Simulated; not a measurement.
Gas-phase electronic energies from the program, PBE0-D4/def2-TZVP geometries. CCSD(T)/CBS is the MP2 limit (def2-TZVPP, def2-QZVPP) plus CCSD(T) − MP2 in def2-TZVPP, frozen cores. Functionals use def2-TZVPP. B3LYP here is the variant with VWN-RPA as its local correlation; programs differ in this. Each species was taken in one conformer, which may not be the lowest.

`FCC[SiH2]Cl` + `[SiH3]N[SiH2]Cl` → `[SiH3]N([SiH2]Cl)[SiH2]Cl` + `CCF`  (ligand exchange at the Si–C bond)

Problem. Is it downhill or uphill in electronic energy at CCSD(T)/CBS, and by how much? (Best estimate.)

Solution. The calculation gave: Downhill: ΔE = -65.6 kJ/mol.

Problem. What do these levels give: r2SCAN-D4, PBE0-D4, B3LYP-D4, ωB97X-V, B2PLYP, PBE, r2SCAN, PBE0, B3LYP, HF/def2-TZVPP, CCSD(T)/def2-TZVPP, SCS-MP2/def2-QZVPP? (An estimate is asked.)

Solution. Computed: r2SCAN-D4 -62.4, PBE0-D4 -61.1, B3LYP-D4 -64.1, ωB97X-V -61.2, B2PLYP -58.7, PBE -49.9, r2SCAN -60.5, PBE0 -54.3, B3LYP -51.3, HF/def2-TZVPP -58.2, CCSD(T)/def2-TZVPP -64.3, SCS-MP2/def2-QZVPP -67.3 kJ/mol.

Largest T1 diagnostic among the species: 0.010.

From PBE to PBE0 (25 % exact exchange), in def2-TZVPP and without D4, ΔE moves by −4.4 kJ/mol. In def2-TZVPP, CCSD(T) changes the Hartree–Fock value by −6.1 kJ/mol (the triples alone add −1.5 kJ/mol) and MP2 changes it by −10.2 kJ/mol. The D4 term adds −12.7 kJ/mol with B3LYP and −6.8 kJ/mol with PBE0; it sums over pairs of atoms, weighted by their polarisabilities, and B3LYP, whose exchange is more repulsive, gets the larger term.

Wall-clock times of runs on species here (8 to 13 atoms): PBE0-D4/def2-TZVPP single point (4 runs), 1.6 to 5.5 s each on 2 to 4 threads, plus one NVIDIA H100 GPU for one of the runs; PBE0-D4/def2-TZVP vibrational analysis (2 runs), 30 s to 1.9 min each on 2 threads. They ran on AMD EPYC 7R13 or Arm Neoverse N1 (where recorded). Some hosts and some GPUs were shared, so the times are rough. The program was a development build.
